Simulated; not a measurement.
The gradient vanishes at this geometry of GeHCl3 (point group C2v).

```xyz
5

Ge     0.1034     0.0000     0.0000
H      1.6461     0.0000     0.0000
Cl     0.1481     2.2081     0.0000
Cl    -2.0459     0.0000     0.0000
Cl     0.1481    -2.2081     0.0000
```
Charge 0, spin multiplicity 1.

Q: Minimum or saddle, according to PBE0/def2-TZVP, restricted?

A: First-order saddle, 332i cm⁻¹. Harmonic wavenumbers (cm⁻¹): 332i, 196, 218, 301, 310, 394, 416, 961, 2084. The lowest imaginary mode moves mainly H2. Stepping along it and relaxing lowers the energy by 220.0 kJ/mol: the bonds are kept, in a shape that is tetrahedral (that point against this one: Cl–Ge 2.13 against 2.15/2.21 Å; sorted bond angles differing by up to 70°), and the point group is then C3v (minimum).
